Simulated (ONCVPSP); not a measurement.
Cutoff test, Bk (Z = 97), ONCV

```json
{"Element": "Bk (Z = 97)", "Generator": "ONCVPSP 4.0.1", "Type": "optimised norm-conserving Vanderbilt (ONCV)", "Functional": "PBE", "Relativity": "scalar-relativistic", "Frozen core": "[Xe] 4f14 5d10", "Valence charge": "19", "Reference configuration": "5f9 6s2 6p6 7s1.5 7p0.5", "Partial waves": "6s+7s: rc 2.10 bohr, ncon 4, nbas 9, qcut 5.9 1/bohr, 2 projectors; 6p+7p: rc 3.35 bohr, ncon 4, nbas 7, qcut 3.8 1/bohr, 2 projectors; d scattering state at 0.27 Ha: rc 3.15 bohr, ncon 3, nbas 6, qcut 3.6 1/bohr, 2 projectors, debl 3.1 Ha; 5f: rc 1.45 bohr, ncon 4, nbas 8, qcut 11.6 1/bohr, 2 projectors, debl 1.8 Ha", "Local potential": "polynomial inside 1.45 bohr (lpopt 5, dvloc0 4 Ha)", "Core correction": "Teter function, fcfact 4.5, rcfact 1.15"}
```

In the d channel the program set the typed energies aside and used 0.050, 3.150 Ha.

Task: For each optimised wave give the share of its norm inside rc, the residual kinetic energy above qcut (Ha) and the cutoffs (Ha) for errors of 10, 1, 0.1 and 0.01 mHa per electron.

Result:

```
         wave  norm inside rc  residual KE  10 mHa  1 mHa  0.1 mHa  0.01 mHa
           6s           0.951      3.3e-06     9.5   12.5     14.6      16.7
           7s           0.059      2.7e-06     7.2   11.3     14.0      16.4
           6p           0.988      7.7e-06     4.2    5.3      6.4       7.6
           7p           0.075      1.2e-06     2.7    4.2      5.4       6.5
d projector 1           0.097      7.1e-06     2.6    4.1      5.2       6.6
d projector 2           0.152      1.9e-03     5.8    7.5     17.6      26.2
           5f           0.723      4.2e-06    45.7   53.8     60.0      65.0
f projector 2           0.055      2.8e-06    40.4   50.7     58.2      64.1
```

The occupied waves need 54 Ha and 60 Ha for 1 and 0.1 mHa. Note: no bound ghost flagged; GHOST(+) flagged for s at 97.5 eV, d at 462.7 eV.

The ONCVPSP run behind this needed 8 s (wall time) on one thread (processor not recorded).
